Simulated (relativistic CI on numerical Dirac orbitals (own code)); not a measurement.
Fm LII: sensitivity of the levels to the model

Base calculation: Dirac-Coulomb-Breit CI, orbitals from a KLI potential per configuration, model QED (radiative potential, 1s self-energy scaled to tabulated hydrogen-like ionisation energies), unscaled Slater integrals.

Configuration list (outside the closed core [Ar] 3d10): 4s2.4p6.4d10.4f3, 4s2.4p6.4d9.4f4, 4s2.4p6.4d10.4f2.5s, 4s2.4p5.4d10.4f4, 4s2.4p6.4d10.4f2.5p, 4s2.4p6.4d10.4f.5s2, 4s.4p6.4d10.4f4, 4s2.4p6.4d9.4f3.5s, 4s2.4p6.4d10.4f.5s.5p, 4s2.4p6.4d10.4f2.5d, 4s2.4p6.4d9.4f2.5s2, 4s2.4p6.4d10.4f2.6s, 4s.4p6.4d10.4f2.5s2. Levels of other configurations are missing.

Variants: (1) configuration mixing switched off. Shifts of the energy above 4s2.4p6.4d10.4f3 4I°_9/2, in cm⁻¹, for the lowest level and the first level of each name with at least 55 % of one term (blank where a level changes its place among those of its configuration and J or its character, or is not in the variant):

| Level | Base | Δ(1) |
| --- | --- | --- |
| 4s2.4p6.4d10.4f3 4I°_9/2 | 0 | 0 |
| 4s2.4p6.4d10.4f3 4I°_11/2 | 173046 | -356 |
| 4s2.4p6.4d10.4f3 4F°_5/2 | 236940 | +2026 |
| 4s2.4p6.4d10.4f3 4G°_7/2 | 272411 | +2409 |
| 4s2.4p6.4d10.4f3 4D°_1/2 | 294103 | +2852 |
| 4s2.4p6.4d10.4f3 4I°_13/2 | 375872 | -203 |
| 4s2.4p6.4d10.4f3 2H°_11/2 | 422572 | +1216 |
| 4s2.4p6.4d10.4f3 2D°_5/2 | 455774 | +1752 |
| 4s2.4p6.4d10.4f3 2P°_1/2 | 474762 | +2002 |
| 4s2.4p6.4d10.4f3 2I°_13/2 | 480180 | +1016 |
| 4s2.4p6.4d10.4f3 2L°_17/2 | 488149 | +1580 |

At this charge energies of transitions that change n are usually good to better than 1 %, and those within a shell (Δn = 0) to a few per cent.

Ionisation energy from the two ground configurations alone: base 2818.83 eV. The NIST ASD value (theoretical) is 2760 eV. The gap of more than 2 % comes from missing correlation, or from a tabulated value that is itself an estimate.

LS names give the leading component of a level, which can be under half, so a name can repeat, a term be missing and a line seem to break the LS rules.

Timing: two timed runs behind this took 1.3 s of wall time each, on one thread (processor not recorded).
